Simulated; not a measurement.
The protactinium ion Pa37+, 54 electrons, occupied as [Kr] 4d10 4f8. All-electron calculation, Dirac Kohn-Sham, PBE, spin-unpolarised, spherical densities, finite nucleus; open shells fill j = l - 1/2 first; Fermi nuclear charge, rms radius 5.6995 fm. Program: a radial shooting solver on a logarithmic mesh with Libxc functionals.

Radial electron density D(r) = 4 pi r^2 rho(r):

```
   r/bohr * D(r) (the largest magnitude, 172, reaches the edge; | marks zero)
0.0007903 |    *
 0.001013 |      *
 0.001287 |         *
 0.001637 |            *
 0.002081 |                *
 0.002645 |                     *
 0.003389 |                           *
 0.004309 |                                 *
 0.005477 |                                      *
 0.006963 |                                          *
 0.008923 |                                            *
  0.01134 |                                           *
  0.01442 |                                        *
  0.01833 |                                      *
   0.0233 |                                         *
  0.02986 |                                               *
  0.03796 |                                                      *
  0.04826 |                                                      *
  0.06135 |                                                *
  0.07862 |                                            *
  0.09995 |                                                 *
   0.1271 |                                                    *
   0.1615 |                                        *
   0.2053 |                             *
   0.2631 |                               *
   0.3345 |                              *
   0.4252 |                 *
   0.5406 |     *
   0.6927 |*
   0.8806 *
    1.119 *
```

D(r) has 4 maxima, at r = 0.00899, 0.0428, 0.118, 0.297 bohr, and minima at 0.0185, 0.0761, 0.221 bohr, inside which lie 2.08, 10.98, 30.25 electrons.

Time and hardware: the run behind this needed 0.12 s on one thread (processor not recorded).
